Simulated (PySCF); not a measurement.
Input for PySCF:
```python
from pyscf import gto, scf, dft

mol = gto.Mole()
mol.atom = '''
    B     0.023522   -0.011173    0.010554
    F    -1.111737   -0.666599   -0.018630
    F    -0.014404    1.201515   -0.486636
    F     1.113073   -0.528709    0.499403
'''
mol.basis = 'sto-3g'
mol.charge = 1
mol.spin = 1
mol.verbose = 3
mol.build()

mf = dft.UKS(mol)
mf.xc = 'camb3lyp'
mf = mf.density_fit(auxbasis='def2-universal-jkfit')
mf.kernel()
```

Q: What does this run give for the Mulliken (on the basis functions themselves) charges in atom order, <S^2>?

A: 
Mulliken (on the basis functions themselves) charges in atom order: B1 0.67, F2 0.13, F3 0.13, F4 0.08
<S^2>: 0.753

These values belong to the state on which the SCF converged, which isn't shown to be the lowest.
